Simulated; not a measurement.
Po XL, configuration [Kr] 4d9.

Calculated with a radial shooting solver on a logarithmic mesh with Libxc functionals: scalar-relativistic Kohn-Sham, SCAN, spin-polarised, spherical densities, finite nucleus; open shells are filled with parallel spins first (spin-orbit coupling, left out, can overturn this in heavy ions); meta-GGA in the generalised Kohn-Sham scheme; Fermi nuclear charge, rms radius 5.5628 fm.

Energy parts (hartree):
| part | energy |
|---|---|
| total | -21287.6387 |
| kinetic | 24339.4261 |
| electron-nucleus | -50397.4045 |
| Hartree | 5106.5889 |
| exchange-correlation | -336.2491 |

Orbitals (lengths in bohr, moments of r in powers of bohr; r(90%) holds 90 % of the orbital's charge):
orbital,occ.,eigenvalue (hartree),r(90%),<r^2>,<1/r>,<r^4>
1s up,1,-3490.352,0.0285,0.0003356,105.2,3.139e-07
1s down,1,-3490.349,0.0285,0.0003356,105.2,3.139e-07
2s up,1,-681.2868,0.102,0.005072,24.75,0.00004478
2s down,1,-681.2572,0.102,0.005072,24.75,0.00004478
2p up,3,-590.1143,0.0974,0.004360,21.54,0.00003781
2p down,3,-590.0829,0.0974,0.004360,21.54,0.00003781
3s up,1,-211.6010,0.246,0.03210,9.239,0.001545
3s down,1,-211.5785,0.245,0.03210,9.238,0.001545
3p up,3,-185.4176,0.253,0.03333,8.314,0.001728
3p down,3,-185.3915,0.253,0.03332,8.315,0.001726
3d up,5,-159.7703,0.237,0.02755,7.768,0.001311
3d down,5,-159.7319,0.237,0.02755,7.768,0.001310
4s up,1,-89.93145,0.491,0.1351,4.283,0.02545
4s down,1,-89.80036,0.491,0.1351,4.282,0.02548
4p up,3,-80.54467,0.517,0.1480,3.922,0.03097
4p down,3,-80.41765,0.517,0.1481,3.920,0.03102
4d up,5,-70.42807,0.530,0.1509,3.645,0.03340
4d down,4,-70.30204,0.530,0.1510,3.644,0.03347

The highest occupied level is 4d down at -1913.0 eV. The density falls to 0.001 e/bohr^3 at r = 1.01 bohr. Spin moment in Bohr magnetons: 1. For comparison, the ionisation energy in NIST's Atomic Spectra Database is 1923 eV (theoretical). In exact Kohn-Sham theory the highest level is minus the ionisation energy; the functional's error, spin-orbit coupling or QED terms that a run lacks, the filling of open shells and the uncertainty of a tabulated value can all part the two.

Empty levels of this run are not shown, since the potential may be unsettled where no density lies.

Timing: the calculation behind this took 0.19 s of wall time on one thread (processor not recorded).
